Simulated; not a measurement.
Task: Isoelectronic series with 11 electrons, each ion in its NIST ground configuration. Method: scalar-relativistic Kohn-Sham, PBE, spin-polarised, spherical densities, finite nucleus; open shells are filled with parallel spins first (spin-orbit coupling, left out, can overturn this in heavy ions); Fermi nuclear charge, rms radius of each element as measured or else 0.836 A^(1/3) + 0.57 fm; computed with a radial shooting solver on a logarithmic mesh with Libxc functionals. Total energies (hartree) and mean radii <r> (bohr) (* marks an orbital that is empty in some or all of the ions):

ion    configuration  E (hartree)  3s down*   3s up  2p down
K8+         [Ne] 3s1   -580.16280     1.047   1.056   0.3449
Co16+       [Ne] 3s1  -1267.38740    0.6360  0.6388   0.2207
Br24+       [Ne] 3s1  -2230.52601    0.4563  0.4577   0.1619
Tc32+       [Ne] 3s1  -3479.22390    0.3545  0.3553   0.1275
Sb40+       [Ne] 3s1  -5026.60123    0.2884  0.2889   0.1048
Pr48+       [Ne] 3s1   -6889.9784    0.2417  0.2421  0.08865
Ho56+       [Ne] 3s1   -9091.9159    0.2068  0.2070  0.07654
Re64+       [Ne] 3s1  -11662.0054    0.1794  0.1796  0.06708
Pa80+       [Ne] 3s1  -18075.8186    0.1388  0.1389  0.05320
Es88+       [Ne] 3s1  -22043.9319    0.1230  0.1231  0.04792
Bh96+       [Ne] 3s1  -26645.9733    0.1091  0.1091  0.04341

Estimate the row of Bi72+ ([Ne] 3s1).

Result: E (hartree) -14639.2216; 3s down* 0.1573; 3s up 0.1574; 2p down 0.05947.

Time and hardware: 12 timed runs behind this took 0.13 to 0.16 s of wall time each (median 0.14 s), on one thread of Arm Neoverse N1. The hosts were shared, so the times are rough.
